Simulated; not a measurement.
# Nudged elastic band run: CH7FGe

input.yaml

```yaml
crystal:
  periodic: [false, false, false]
  atoms:
    - { symbol: Ge, position_ang: [-1.000028, -0.019879, -0.373372] }
    - { symbol: H, position_ang: [-0.849634, 1.50894, -0.226829] }
    - { symbol: H, position_ang: [-0.670587, -0.394977, -1.82484] }
    - { symbol: H, position_ang: [-2.472068, -0.367333, -0.097731] }
    - { symbol: C, position_ang: [0.186197, -0.940287, 0.883743] }
    - { symbol: H, position_ang: [1.464979, 2.104573, -0.823572] }
    - { symbol: F, position_ang: [2.09113, 1.460718, -0.912681] }
    - { symbol: H, position_ang: [0.110119, -2.021296, 0.759278] }
    - { symbol: H, position_ang: [-0.0776, -0.692468, 1.912857] }
    - { symbol: H, position_ang: [1.217594, -0.63809, 0.703149] }
basis:
  gaussian: { orbitals: def2-SVP }
hamiltonian:
  xc: hf
neb:
  order_check: false
  images: 5
  f_tol: 0.05
  max_iterations: 60
  final_atoms:
    - { symbol: Ge, position_ang: [-0.65615748, -0.6275145, -0.76574371] }
    - { symbol: H, position_ang: [0.9488774, 3.72941699, 0.24758798] }
    - { symbol: H, position_ang: [-0.44822409, -1.58469899, -1.94067516] }
    - { symbol: H, position_ang: [-2.13676824, -0.29729516, -0.57001737] }
    - { symbol: C, position_ang: [0.22227827, -1.21512046, 0.86499586] }
    - { symbol: H, position_ang: [0.78572639, 3.11776863, -0.14998756] }
    - { symbol: F, position_ang: [0.10227139, 0.86518897, -1.23574176] }
    - { symbol: H, position_ang: [-0.21311145, -2.15218555, 1.2173246] }
    - { symbol: H, position_ang: [0.10883888, -0.46364115, 1.64727362] }
    - { symbol: H, position_ang: [1.28637093, -1.37201778, 0.68498551] }
  initial_path:
    images:
      - { positions_ang: [[-1.000028, -0.019879, -0.373372], [-0.849634, 1.50894, -0.226829], [-0.670587, -0.394977, -1.82484], [-2.472068, -0.367333, -0.097731], [0.186197, -0.940287, 0.883743], [1.464979, 2.104573, -0.823572], [2.09113, 1.460718, -0.912681], [0.110119, -2.021296, 0.759278], [-0.0776, -0.692468, 1.912857], [1.217594, -0.63809, 0.703149]] }
      - { positions_ang: [[-0.83374112, -0.01304473, -0.44794276], [-0.59927811, 1.57060218, -0.02484099], [-0.55550466, -0.53344521, -1.84380496], [-2.28963224, -0.06999028, -0.27006387], [0.21089886, -0.95599687, 0.90070986], [1.1321928, 1.99525141, -0.68770504], [1.68867928, 1.41726855, -1.09574068], [0.10047075, -2.03134222, 0.7769166], [-0.11008666, -0.68003174, 1.89898359], [1.2561031, -0.69937008, 0.79349023]] }
      - { positions_ang: [[-0.66745424, -0.00621046, -0.52251351], [-0.34892221, 1.63226435, 0.17714703], [-0.44042231, -0.67191343, -1.86276991], [-2.10719648, 0.22735244, -0.44239674], [0.23560072, -0.97170674, 0.91767673], [0.79940661, 1.88592982, -0.55183809], [1.28622855, 1.37381911, -1.27880036], [0.0908225, -2.04138845, 0.7945552], [-0.14257333, -0.66759548, 1.88511019], [1.2946122, -0.76065015, 0.88383146]] }
      - { positions_ang: [[-0.50116737, 0.00062381, -0.59708427], [-0.09856632, 1.69392653, 0.37913504], [-0.32533997, -0.81038164, -1.88173487], [-1.92476072, 0.52469516, -0.6147296], [0.26030258, -0.98741661, 0.93464359], [0.46662041, 1.77660823, -0.41597113], [0.88377783, 1.33036966, -1.46186004], [0.08117425, -2.05143467, 0.8121938], [-0.17505999, -0.65515922, 1.87123678], [1.3331213, -0.82193023, 0.97417269]] }
      - { positions_ang: [[-0.55283074, -0.20875562, -0.65330408], [0.25058159, 2.37242335, 0.33528602], [-0.36630134, -1.06848742, -1.90138163], [-1.9954299, 0.25069838, -0.59982553], [0.24762781, -1.06331789, 0.91142768], [0.57298907, 2.2236617, -0.32730994], [0.62327568, 1.17530943, -1.38648728], [-0.01692098, -2.0850183, 0.9472374], [-0.08042703, -0.59131987, 1.7965824], [1.31753784, -1.00529275, 0.87777697]] }
      - { positions_ang: [[-0.60449411, -0.41813506, -0.70952389], [0.5997295, 3.05092017, 0.291437], [-0.40726272, -1.32659321, -1.9210284], [-2.06609907, -0.02329839, -0.58492145], [0.23495304, -1.13921918, 0.88821177], [0.67935773, 2.67071517, -0.23864875], [0.36277354, 1.0202492, -1.31111452], [-0.11501622, -2.11860192, 1.082281], [0.01420592, -0.52748051, 1.72192801], [1.30195439, -1.18865526, 0.78138124]] }
      - { positions_ang: [[-0.65615748, -0.6275145, -0.76574371], [0.9488774, 3.72941699, 0.24758798], [-0.44822409, -1.58469899, -1.94067516], [-2.13676824, -0.29729516, -0.57001737], [0.22227827, -1.21512046, 0.86499586], [0.78572639, 3.11776863, -0.14998756], [0.10227139, 0.86518897, -1.23574176], [-0.21311145, -2.15218555, 1.2173246], [0.10883888, -0.46364115, 1.64727362], [1.28637093, -1.37201778, 0.68498551]] }
```

Launched with:

```bash
$ dft run input.yaml --threads 2 --pin off --max-ram 3072MiB --backend cpu --events-out ev --progress --plain --runs-dir out
```

Output, in part (warnings, iteration lines, the closing report on the highest movable image, with atoms numbered from 0):

```
NEB end point (image 0): max|allowed force component| = 2.484e-2 eV/Å (the criterion of neb.relax_end_points is 1.000e-2)
NEB end point (image 6): max|allowed force component| = 2.145e-2 eV/Å (the criterion of neb.relax_end_points is 1.000e-2)
NEB iter   1: max|band force component| = 3.862e0 eV/Å  barrier→ = 2.3772 eV  barrier← = 2.7393 eV  Δτ_max = 0.2000 Å  (232 SCF iters)
NEB iter   2: max|band force component| = 1.973e0 eV/Å  barrier→ = 1.9998 eV  barrier← = 2.3619 eV  Δτ_max = 0.1888 Å  (157 SCF iters)
NEB iter   3: max|band force component| = 2.356e0 eV/Å  barrier→ = 1.3974 eV  barrier← = 1.7595 eV  Δτ_max = 0.0990 Å  (149 SCF iters)
NEB iter   4: max|band force component| = 1.379e0 eV/Å  barrier→ = 1.1953 eV  barrier← = 1.5574 eV  Δτ_max = 0.0982 Å  (156 SCF iters)
NEB iter   5: max|band force component| = 5.819e-1 eV/Å  barrier→ = 1.0858 eV  barrier← = 1.4479 eV  Δτ_max = 0.1071 Å  (157 SCF iters)
NEB iter   6: max|band force component| = 1.034e0 eV/Å  barrier→ = 1.1484 eV  barrier← = 1.5105 eV  CI = image 2  Δτ_max = 0.2000 Å  (157 SCF iters)
NEB iter   7: max|band force component| = 2.689e0 eV/Å  barrier→ = 1.7000 eV  barrier← = 2.0621 eV  CI = image 2  Δτ_max = 0.1999 Å  (155 SCF iters)
NEB iter   8: max|band force component| = 2.025e0 eV/Å  barrier→ = 1.9176 eV  barrier← = 2.2797 eV  CI = image 2  Δτ_max = 0.2000 Å  (157 SCF iters)
NEB iter   9: max|band force component| = 2.870e0 eV/Å  barrier→ = 2.1709 eV  barrier← = 2.5330 eV  CI = image 2  Δτ_max = 0.1951 Å  (158 SCF iters)
NEB iter  10: max|band force component| = 2.411e0 eV/Å  barrier→ = 2.1242 eV  barrier← = 2.4863 eV  CI = image 2  Δτ_max = 0.1953 Å  (157 SCF iters)
NEB iter  11: max|band force component| = 2.631e0 eV/Å  barrier→ = 2.2059 eV  barrier← = 2.5680 eV  CI = image 2  Δτ_max = 0.1957 Å  (155 SCF iters)
NEB iter  12: max|band force component| = 2.879e0 eV/Å  barrier→ = 2.1997 eV  barrier← = 2.5618 eV  CI = image 2  Δτ_max = 0.1967 Å  (149 SCF iters)
NEB iter  13: max|band force component| = 2.237e0 eV/Å  barrier→ = 2.3371 eV  barrier← = 2.6992 eV  CI = image 2  Δτ_max = 0.2000 Å  (148 SCF iters)
NEB iter  14: max|band force component| = 5.436e-1 eV/Å  barrier→ = 2.4336 eV  barrier← = 2.7957 eV  CI = image 2  Δτ_max = 0.0659 Å  (144 SCF iters)
NEB iter  15: max|band force component| = 1.888e-1 eV/Å  barrier→ = 2.3989 eV  barrier← = 2.7610 eV  CI = image 2  Δτ_max = 0.0704 Å  (160 SCF iters)
NEB iter  16: max|band force component| = 1.772e-1 eV/Å  barrier→ = 2.3888 eV  barrier← = 2.7509 eV  CI = image 2  Δτ_max = 0.0352 Å  (154 SCF iters)
NEB iter  17: max|band force component| = 8.508e-2 eV/Å  barrier→ = 2.3891 eV  barrier← = 2.7512 eV  CI = image 2  Δτ_max = 0.0242 Å  (162 SCF iters)
NEB iter  18: max|band force component| = 4.648e-2 eV/Å  barrier→ = 2.3883 eV  barrier← = 2.7504 eV  CI = image 2  Δτ_max = 0.0205 Å  (156 SCF iters)
NEB iter  19: max|band force component| = 4.615e-2 eV/Å  barrier→ = 2.3878 eV  barrier← = 2.7499 eV  CI = image 2  Δτ_max = 0.0000 Å  (204 SCF iters)
Total energy: -60307.97889421 eV, -2216.2773461459 hartree
Atom 0 at    -0.324770     0.048385    -0.590602 Å, force    -0.008509     0.034072     0.002480 eV/Å
Atom 1 at     0.402142     1.476633     0.368771 Å, force     0.002364     0.009695    -0.015769 eV/Å
Atom 2 at     0.169240    -0.725797    -1.809968 Å, force    -0.003468    -0.003790     0.001568 eV/Å
Atom 3 at    -1.800467     0.416009    -0.592307 Å, force    -0.003192    -0.010216    -0.002234 eV/Å
Atom 4 at     0.153912    -1.030428     0.980465 Å, force    -0.018591    -0.005460    -0.019872 eV/Å
Atom 5 at     0.424860     1.838826    -0.499195 Å, force    -0.012819    -0.020206    -0.018501 eV/Å
Atom 6 at     0.236939     1.723029    -1.682223 Å, force     0.016193    -0.014612     0.045908 eV/Å
Atom 7 at    -0.275155    -2.029518     0.866656 Å, force     0.008533     0.008009    -0.005023 eV/Å
Atom 8 at    -0.223652    -0.585032     1.900755 Å, force     0.004404     0.005348     0.004056 eV/Å
Atom 9 at     1.237051    -1.132206     1.057651 Å, force     0.015086    -0.002838     0.007387 eV/Å
Dipole moment:    -0.068571    -0.411007     0.403354 e Å
```

The forces met the threshold. The band force fell under the threshold earlier too, but the program's further tests of the path sent the band on. Neighbouring images differ by up to 2.3 eV, so the band resolves the path poorly. A vibrational analysis at the climbing image gives one clearly imaginary mode, 1579i cm⁻¹: a first-order saddle point. The orbitals stay closed-shell, which can raise the energy where a bond breaks towards radicals; this wasn't checked here.

Final band (atoms are numbered from 1 in the order of the input):

```csv
image,path coordinate (Å),energy (eV),Ge1–H2 (Å),H6–F7 (Å),Ge1–F7 (Å)
0,0.00,0.00,1.54,0.90,3.47
1,2.27,0.06,1.54,0.90,3.74
2,4.53,2.39,1.87,1.20,2.08
3,5.60,0.36,2.62,1.84,1.76
4,6.67,-0.29,3.52,2.27,1.74
5,7.74,-0.36,4.26,2.58,1.74
6,8.80,-0.36,4.75,2.59,1.74
```

Time of the run: 100 s on 2 threads of Arm Neoverse V1, with other jobs on the host, peak memory 0.19 GiB.
